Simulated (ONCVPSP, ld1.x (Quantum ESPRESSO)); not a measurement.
# Pseudopotentials across the periodic table

Generated with ld1.x 7.5 (TM, RRKJ, ultrasoft, PAW), atompaw 4.2 or ONCVPSP 4.0.1. The cutoff is in Ry: for ld1.x and atompaw files where the sum of valence levels is converged to 10 mRy in a Bessel basis, for ONCV files where the hardest occupied wave has 1 mHa per electron of residual kinetic energy. The error is the largest all-electron minus pseudo excitation energy over each file’s own test configurations (ionisations up to +4, promotions, holes and added fractions of an electron), all of which were solved. The labels leave out finer settings (local radius, basis sizes, second energies), which also bear on the numbers. Spin-polarised tests are not counted. The rows are a selection from randomly drawn settings: files with unsolved tests, undetermined cutoffs or missed reference levels are left out.

A true bound ghost makes a file unfit for plane-wave use even where its test errors are small: the radial tests pick states by their node count and pass the ghost by.

```tsv
element	potential	cutoff (Ry)	largest error (meV)	bound ghosts
F	ONCV, LDA (Perdew-Wang 92), scalar-relativistic, rc 0.40/1.10/1.15 (spd), local smoothed, core correction no, reference 1s2 2s2 2p3.5, qcut 32.7/11.1/10, projectors 2/2/2	927	+38	none
Co	ONCV, PBEsol, fully relativistic, rc 1.40/1.20/1.40 (spd), local smoothed, core correction yes, reference 3s2 3p6 3d7 4s2, qcut 11.4/12.1/9.7, projectors 2/1/3	92	+15	none
Cs	ONCV, PBE, scalar-relativistic, rc 2.30/2.60/2.28 (spd), local smoothed, core correction yes, reference 5s2 5p6 6s1, qcut 4.5/6.7/4.2, projectors 2/2/2	25	-10	none
Gd	ONCV, PW91, scalar-relativistic, rc 1.85/2.45/3.00/1.35 (spdf), local smoothed, core correction yes, reference 4f7 5s2 5p6 5d1 6s0.5, qcut 7.1/6.7/5.8/14, projectors 2/2/1/2	155	-4.4	s
Re	ONCV, PBEsol, non-relativistic, rc 1.95/2.00/1.60 (spd), local smoothed, core correction no, reference 5s2 5p6 5d5 6s1, qcut 5.2/5.3/6.1, projectors 2/2/2	31	-1.2	none
Re	ONCV, BLYP, fully relativistic, rc 1.70/2.05/2.05 (spd), local smoothed, core correction yes, reference 5s2 5p6 5d5 6s1 6p1, qcut 6.5/6.5/8.6, projectors 2/2/3	35	-0.7	none
Pt	TM semilocal, PBE, scalar-relativistic, rc 2.40/3.00/1.35 (spd), local d, core correction no, reference 5d9 6s0 6p0	45	-261	none
Po	ONCV, PBEsol, scalar-relativistic, rc 2.20/2.90/1.30 (spd), local smoothed, core correction yes, reference 5d10 6s2 6p4, qcut 3.1/3.5/7.6, projectors 2/2/3	54	-100	s, p
```

Fill in the row for Ir: TM, LDA (PZ), scalar-relativistic, rc 2.15/1.85/1.50/1.75 (spdf), local d, core correction no, reference 5p6 5d7 6s2 6p0.

cutoff 40 Ry, largest error +68 meV, bound ghosts: s.

Cost: 9 timed runs behind this took 3.5 to 10 s of wall time each (median 7 s), on one thread (processor not recorded).
